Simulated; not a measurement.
Dispersion coefficients C6 (hartree bohr^6) between ground-configuration atoms and ions, from the Casimir-Polder integral (3/pi) of alpha_A(iw) alpha_B(iw). Calculated with a radial shooting solver on a logarithmic mesh with Libxc functionals: scalar-relativistic Kohn-Sham, PBE, spin-polarised, spherical densities, finite nucleus; open shells are filled with parallel spins first (spin-orbit coupling, left out, can overturn this in heavy ions); Fermi nuclear charge, rms radius of each element as measured or else 0.836 A^(1/3) + 0.57 fm. Response by self-consistent Sternheimer equations with the Hartree and adiabatic LDA kernel, the relativistic mass of each level held fixed and spin-orbit coupling left out. For heavy and open-shell atoms this level of theory can miss by tens of per cent.

C6     Ag3+    Tl+     Bh    Ho+     Sr    Si+     Ag
Ag3+  18.81
Tl+   51.09  159.3
Bh    95.18  321.7  681.5
Ho+   71.70  258.6  575.5  523.1
Sr    134.4  534.3   1255   1213   2963
Si+   34.96  121.4  258.7  216.4  470.6  99.13
Ag    67.17  233.7  506.7  444.3   1001  191.3  384.0

Static polarisabilities (bohr^3): Ag3+ ([Kr] 4d8) 4.154, Tl+ ([Hg]) 19.80, Bh ([Rn] 5f14 6d5 7s2) 53.25, Ho+ ([Xe] 4f11 6s1) 64.62, Sr ([Kr] 5s2) 187.9, Si+ ([Ne] 3s2 3p1) 18.90, Ag ([Kr] 4d10 5s1) 48.43. The combination rule 2 Ca Cb / ((alpha_b/alpha_a) Ca + (alpha_a/alpha_b) Cb) gives 245.0 for Tl+-Ho+, against 258.6 from the integral.

Time and hardware: 7 timed runs behind this took 0.66 to 5.7 s of wall time each (median 2.9 s), on one thread (processor not recorded).
